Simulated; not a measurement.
CuCp(PH3) (C₅H₈CuP), relaxed as a singlet with RKS r2SCAN-D4/def2-SVP, starting from the GFN2-xTB geometry. Force threshold 0.02 eV/Å.

Start:

```xyz
15

Cu    0.4005    0.2035    0.0072
C    -1.0961   -0.7055    1.1510
C    -0.5799   -1.6246    0.2135
C    -0.8026   -1.1016   -1.0783
C    -1.4568    0.1410   -0.9378
C    -1.6379    0.3851    0.4397
H    -1.1558   -0.8570    2.2163
H    -0.1808   -2.5997    0.4391
H    -0.6053   -1.6097   -2.0077
H    -1.8427    0.7452   -1.7422
H    -2.1824    1.2104    0.8682
P     2.3036    1.2017    0.0880
H     2.8922    1.7281   -1.0427
H     3.4421    0.5561    0.5246
H     2.5018    2.3270    0.8612
```

```json
{"step": "1", "energy (eV)": "-59227.9310", "largest force component (eV/Å)": "2.274", "SCF passes": "20"}
{"step": "2", "energy (eV)": "-59228.1324", "largest force component (eV/Å)": "1.484", "SCF passes": "22"}
{"step": "3", "energy (eV)": "-59228.2018", "largest force component (eV/Å)": "0.280", "SCF passes": "22"}
{"step": "4", "energy (eV)": "-59228.2045", "largest force component (eV/Å)": "0.069", "SCF passes": "23"}
{"step": "5", "energy (eV)": "-59228.2047", "largest force component (eV/Å)": "0.004", "SCF passes": "24"}
```

Force components are those of the run's own axes.

End:

```xyz
15

Cu    0.458    0.236    0.014
C    -1.139   -0.730    1.164
C    -0.619   -1.662    0.214
C    -0.846   -1.133   -1.094
C    -1.507    0.126   -0.952
C    -1.688    0.375    0.444
H    -1.140   -0.853    2.248
H    -0.153   -2.621    0.446
H    -0.584   -1.617   -2.035
H    -1.838    0.771   -1.766
H    -2.181    1.244    0.881
P     2.322    1.211    0.089
H     2.916    1.750   -1.090
H     3.489    0.529    0.543
H     2.508    2.374    0.893
```

By distances, no bond broke or formed. The bond that changes most is Cu1–C4, from 2.08 to 2.19 Å (atoms count from 1).

No frequencies were taken in this run, so the end may be a saddle point.

Hardware: 2 threads of AMD EPYC 7R13 on a shared host. Wall time 25 s.
